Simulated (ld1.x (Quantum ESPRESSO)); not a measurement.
## Logarithmic derivatives: actinium (Ac), RRKJ

- Element: Ac (Z = 89)
- Generator: ld1.x (Quantum ESPRESSO) 7.5
- Type: norm-conserving RRKJ (Kleinman–Bylander form)
- Functional: revPBE
- Relativity: fully relativistic
- Frozen core: [Xe] 4f14 5d10
- Valence charge: 11
- Reference configuration: 5f0 6s2 6p6 6d1 7s1 7p1
- Partial waves: 6s (bound): rc 2.60 bohr; 6p (bound): rc 2.75 bohr; 6d (bound): rc 3.70 bohr; 5f (bound, empty): rc 1.12 bohr
- Local potential: all-electron potential smoothed inside 3.20 bohr (lloc = -2)
- Core correction: Bessel-smoothed model core inside 1.15 bohr
- rho0: 0.001

Open shells are filled in proportion to 2j + 1 (rel_dist='average').

Occupied shells without a wave of their own: 7p, 7s. They enter only through the test configuration that unscreens the potential, and ld1.x also counts them in the model core charge.

The phase is arctan(r·u′/u) with u = r·R(r), unwrapped; energies in Ry, scanned from -5 to 5 Ry. A pole is an energy at which the radial function vanishes at the test radius. The pseudo phase is shifted by a multiple of π to meet the all-electron one at the reference energy, and phase errors are pseudo minus all-electron; the curves can meet again beyond the range given. Levels narrower than the energy grid can be missing from the lists of poles.

Problem. For each channel, where are the poles, and over which energies does the pseudopotential scatter like the atom?

Solution.

```csv
channel,radius (bohr),reference energy (Ry),"poles, all-electron","poles, pseudo",unbroken range about the reference energy with phases within 0.05 rad,phase error 1 Ry above the reference energy (rad)
s,3.98,-3.06,"-3.04, 0.70","-3.04, 0.64, 3.03",below -0.6,+0.001
p1/2,3.98,-1.93,"-1.91, 1.38","-1.91, 1.49",below -0.2,+0.003
p3/2,3.98,-1.44,"-1.38, 1.83","-1.38, 1.82",below 3.1,+0.003
d3/2,3.98,-0.25,"0.12, 3.30","0.12, 3.32",below 1.3,+0.004
d5/2,3.98,-0.22,"0.19, 3.42","0.19, 3.38",below 4.9,+0.001
f5/2,3.98,-0.09,"-0.02, 2.17","-0.02, 2.58",below 0.5,+0.356
f7/2,3.98,-0.06,"0.02, 2.21","0.02, 2.61",below 0.6,+0.370
```

A Bessel basis up to 400 Ry misses an occupied level by 0.05 Ry, so cutoffs and ghosts were not judged. ld1.x takes every shell without a wave as core, so the model core holds the 7p, 7s electrons as well and exchange and correlation see them twice. This cancels in the reference configuration, but the file is broken for other ones, and its errors say nothing about a proper core correction.

Phases in the s channel:

| E (Ry) | all-electron | pseudo |
| --- | --- | --- |
| -5.00 | 1.450 | 1.450 |
| -4.48 | 1.442 | 1.442 |
| -3.96 | 1.431 | 1.431 |
| -3.44 | 1.415 | 1.416 |
| -2.92 | -1.723 | -1.722 |
| -2.40 | -1.757 | -1.757 |
| -1.88 | -1.795 | -1.794 |
| -1.36 | -1.865 | -1.862 |
| -0.84 | -2.061 | -2.047 |
| -0.32 | -3.510 | -3.409 |
| 0.20 | -4.545 | -4.545 |
| 0.72 | -4.716 | -4.734 |
| 1.24 | -4.811 | -4.870 |
| 1.76 | -4.923 | -5.396 |
| 2.28 | -5.234 | -7.613 |
| 2.80 | -7.047 | -7.812 |
| 3.32 | -7.623 | -7.897 |
| 3.84 | -7.748 | -7.988 |
| 4.36 | -7.807 | -8.219 |
| 4.88 | -7.846 | -10.181 |

The calculation behind this took 6.4 s on one thread (processor not recorded).
